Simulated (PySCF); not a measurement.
Work out the structure from these simulated measurements.

Formula: C4H10O2Si.

- UV, first state: lowest singlet excitation: 6.66 eV (186 nm, f = 0.002) [TDDFT wB97X-D/def2-SVPD]
- Polarisability: 82.1 au [wB97X-D/def2-SVPD]
- 13C NMR: chemical shifts (computed TMS as zero) by class: 69.9 (2 C), 67.3 (1 C), 65.6 (1 C) ppm [GIAO PBE0/pcSseg-1]
- Triplet: lowest triplet excitation (Tamm–Dancoff): 6.53 eV [TDA wB97X-D/def2-SVPD]
- Dipole: 3.05 D [wB97X-D/def2-SVPD]
- Rotational structure: rotational constants A, B, C: 6.448, 0.973, 0.923 GHz [GFN2-xTB]
- 1H NMR: chemical shifts (computed TMS as zero) by class: 5.43 (1 H), 4.69 (2 H), 4.63 (2 H), 3.55 (2 H), 3.48 (3 H) ppm [GIAO PBE0/pcSseg-1]
- NMR, other nuclei: isotropic shieldings of nuclei other than C and H, by class: 323 (1 O), 336 (1 O), 350 (1 Si) ppm [GIAO PBE0/pcSseg-1]

Electronic properties: PySCF, gas phase, density fitting. Levels stand in brackets. The structure is a single GFN2-xTB conformer in the gas phase; no vibrational or solvent corrections. Each NMR value is the plain mean over a class of atoms that symmetry, rotation or inversion makes alike.

Question: What is the compound? Reason from the data.

Answer: Numbering: `[CH3:1][O:2][CH2:3][SiH:4]1[CH2:5][O:6][CH2:7]1`. Its formula, C4H10O2Si, gives 1 degree of unsaturation: 1 ring and 0 π bonds in the structure found. 4 carbons fall into 3 classes; from least to most shielded: ring sp3 carbon bound to oxygen [C5/C7] (69.9 ppm, 2 C, up to 3.1 ppm apart in this geometry), chain sp3 carbon bound to oxygen [C3] (67.3 ppm), methoxy carbon [C1] (65.6 ppm). Hydrogen classes from least to most shielded: 1 H on an SiH silicon, Si4 (5.43 ppm), 2 H on 2 like atoms (sp3 carbon bound to oxygen), C5/C7 (4.69 ppm), 2 H on 2 like atoms (sp3 carbon bound to oxygen), C5/C7 (4.63 ppm), 2 H on an sp3 carbon bound to oxygen, C3 (3.55 ppm), 3 H on a methoxy carbon, C1 (3.48 ppm, a mean of values up to 0.6 ppm apart in this geometry). The other shieldings belong to: 323 ppm, cyclic ether oxygen [O6]; 336 ppm, ether oxygen [O2]; 350 ppm, SiH silicon [Si4]. The optimised geometry has point group C1 and is an asymmetric top. Structure: `COC[SiH]1COC1`. Computed isomers that give other values at the same levels: `CC1([SiH](O)O)CC1` (13C chemical shifts (computed TMS as zero) by class: 21.6 (1 C), 8.5 (2 C), 5.1 (1 C) ppm); `CCO/C=C\O[SiH3]` (rotational constant A: 3.483 GHz; this holds for the one conformer computed); `C[Si](C)(C)OC=O` (13C chemical shifts (computed TMS as zero) by class: 165.3 (1 C), 0.3 (3 C) ppm). The assignments are read from this structure; whether some other isomer fits the data as well wasn't checked.

The values belong to the conformer `[CH3:1][O:2][CH2:3][SiH:4]1[CH2:5][O:6][CH2:7]1`: C1–O2–C3–Si4 -179°, O2–C3–Si4–C5 -88°.

Time and hardware: 5 timed runs behind this (inputs of 17 atoms) needed 26 s to 2.1 min of wall time each (median 60 s), on one thread of Arm Neoverse N1 or Intel Xeon at 2.5 GHz (where recorded). For example: PBE0/pcSseg-1 NMR shielding (3 runs), 26 to 60 s each; TDDFT wB97X-D/def2-SVPD, 2.1 min. Each time covers all that its run computed. Some hosts were shared with other jobs, which can slow a run.
